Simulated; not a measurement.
Polarisability of the fluorine ion F5+, [He] 2s2, at imaginary frequency. Calculated with a radial shooting solver on a logarithmic mesh with Libxc functionals: scalar-relativistic Kohn-Sham, LB94 model potential, spin-polarised, spherical densities, finite nucleus; Fermi nuclear charge, rms radius 2.8976 fm. Response by self-consistent Sternheimer equations with the Hartree and adiabatic LDA kernel, the relativistic mass of each level held fixed and spin-orbit coupling left out.

w (hartree),alpha1(iw) (bohr^3),alpha2(iw) (bohr^5)
0.00266,0.7628,0.2118
0.0143,0.7625,0.2118
0.0360,0.7611,0.2118
0.0697,0.7565,0.2118
0.118,0.7449,0.2116
0.186,0.7201,0.2113
0.280,0.6727,0.2106
0.413,0.5927,0.2092
0.605,0.4773,0.2063
0.892,0.3423,0.2002
1.35,0.2182,0.1872
2.12,0.1265,0.1598
3.59,0.06612,0.1098
6.94,0.02720,0.04771
17.5,0.006680,0.009402

Static values: alpha1 = 0.7628 bohr^3 (0.1130 angstrom^3; uncoupled 1.486), alpha2 = 0.2118 bohr^5, alpha3 = 0.2215 bohr^7. C6 = 0.3660, C8 = 0.8863, triple-dipole C9 = 0.1987 atomic units. One-pole (London) frequency 4 C6 / (3 alpha1^2) = 0.839 hartree, against 5.666 for minus the highest occupied eigenvalue.

The run behind this took 0.18 s of wall time on one thread (processor not recorded).
